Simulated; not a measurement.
Reaction (silylene formation by 1,1-elimination): `CB[SiH](O)[SiH3]` → `CB[SiH3]` + `O[SiH]`

Gas-phase electronic energies from the program, PBE0-D4/def2-TZVP geometries. CCSD(T)/CBS adds triple-zeta CCSD(T) − MP2 to the extrapolated MP2 energy (def2 sets, frozen cores). This one scheme is used for every species. DFT in def2-TZVPP. B3LYP here is the variant with VWN-RPA as its local correlation; programs differ in this. One conformer a species, not always the lowest.

```tsv
level	ΔE (kJ/mol)	difference from CCSD(T)/CBS
PBE-D4	189.5	10.6
r2SCAN-D4	200.6	21.7
PBE0-D4	198.2	19.3
B3LYP-D4	175.7	-3.2
ωB97X-V	188.0	9.1
ωB97M-V	168.8	-10.1
B2PLYP	168.7	-10.2
PBE	179.1	0.2
r2SCAN	197.5	18.6
PBE0	188.8	9.9
B3LYP	159.2	-19.7
HF/def2-TZVPP	158.0	-20.9
MP2/def2-TZVPP	184.2	5.3
SCS-MP2/def2-TZVPP	172.2	-6.7
CCSD/def2-TZVPP	169.3	-9.6
CCSD(T)/def2-TZVPP	172.8	-6.1
HF/def2-QZVPP	157.4	-21.5
MP2/def2-QZVPP	187.5	8.6
SCS-MP2/def2-QZVPP	176.0	-2.9
HF/CBS(def2)	157.4	-21.5
MP2/CBS(def2)	190.3	11.4
CCSD/CBS(def2)	175.5	-3.4
CCSD(T)/CBS	178.9	0
```

Largest T1 diagnostic among the species: 0.016.

The D4 term adds +16.4 kJ/mol with B3LYP and +9.4 kJ/mol with PBE0; it sums over pairs of atoms, weighted by their polarisabilities, and B3LYP, whose exchange is more repulsive, gets the larger term. From PBE to PBE0 (25 % exact exchange), in def2-TZVPP and without D4, ΔE moves by +9.7 kJ/mol. In def2-TZVPP, CCSD(T) changes the Hartree–Fock value by +14.8 kJ/mol (the triples alone add +3.4 kJ/mol) and MP2 changes it by +26.2 kJ/mol.

CCSD(T)/CBS has its own doubt, a few kJ/mol and more with outer-core shells, so smaller differences from it don't rank the levels.

Wall-clock times of runs on species here (4 to 14 atoms): PBE-D4/def2-TZVPP single point (3 runs), 0.4 to 3 s each; B97M-V/def2-TZVPP single point (2 runs), 1.1 to 11 s each; wB97M-V/def2-TZVPP single point (3 runs), 1.2 to 15 s each; PBE0-D4/def2-TZVP vibrational analysis (2 runs), 6 s to 1.8 min each. They ran on 2 to 4 threads of Arm Neoverse V2 (where recorded). Some hosts were shared, so the times are rough. The program was a development build.
